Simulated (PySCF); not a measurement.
## A survey of ¹⁷O NMR shifts

Theoretical values (PySCF): structure optimised with GFN2-xTB, σ from GIAO-PBE0/pcSseg-1. One averaged value for each set of equivalent atoms, a single conformation, no solvent, non-relativistic Hamiltonian.

Shieldings were converted by a linear fit to measured shifts: ¹⁷O: δ = 266.70 − 0.911σ (rms 10.7 ppm, 155 shifts, 12.2 ppm with the 3 outliers that the fit left out vs liquid water, solution or neat liquid). A few per cent of atoms miss by over 2 rms, more outside the fitted compound classes.

**Question.** Give the ¹⁷O shifts of `C=C(C)C#CC#CC(=O)O`, `O=C1OCc2ccccc21`, `c1coc(-c2ccco2)c1`, `CC/C=C\NC(C)=O`.

**Answer.** 
```
                                                        compound                 environment  δ (ppm)
[CH2:1]=[C:2]([CH3:3])[C:4]#[C:5][C:6]#[C:7][C:8](=[O:9])[OH:10]         O9: carbonyl oxygen    381.0
[CH2:1]=[C:2]([CH3:3])[C:4]#[C:5][C:6]#[C:7][C:8](=[O:9])[OH:10]   O10: acid hydroxyl oxygen    158.9
  [O:1]=[C:2]1[O:3][CH2:4][c:5]2[cH:6][cH:7][cH:8][cH:9][c:10]21   O1: ester carbonyl oxygen    336.4
  [O:1]=[C:2]1[O:3][CH2:4][c:5]2[cH:6][cH:7][cH:8][cH:9][c:10]21     O3: ester alkoxy oxygen    152.8
                                               c1coc(-c2ccco2)c1   aromatic ring oxygen (×2)    220.2
                                                  CC/C=C\NC(C)=O  amide-type carbonyl oxygen    364.5
```

In solution the two oxygens of a carboxylic acid give one averaged line by proton exchange, and hydrogen bonding shields acid and N–H amide carbonyl oxygens by tens of ppm; neither is in these numbers.

Run times: 4 timed runs behind this (PBE0/pcSseg-1 NMR shielding; inputs of 16 to 19 atoms) took 23 to 68 s of wall time each, on one thread (processor not recorded).
